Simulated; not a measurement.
Problem. All-electron calculation, non-relativistic Kohn-Sham, LB94 model potential, spin-unpolarised, spherical densities, point nucleus. Program: a radial shooting solver on a logarithmic mesh with Libxc functionals. Response by self-consistent Sternheimer equations with the Hartree and adiabatic LDA kernel. For heavy and open-shell atoms this level of theory can miss by tens of per cent. Rank Bk2+, Sr, Ir, O2+, Ar+, Cr3+, Ga2+, Pb+, Si+ (NIST ground configurations) by static dipole polarisability, largest first.

Solution. Sr 151.9, Ir 53.10, Pb+ 27.57, Si+ 18.07, Bk2+ 9.674, Ga2+ 7.765, Ar+ 7.088, Cr3+ 2.106, O2+ 1.652 bohr^3.

Cost: 9 timed runs behind this needed 0.29 to 2.2 s of wall time each (median 0.79 s), on one thread (processor not recorded).
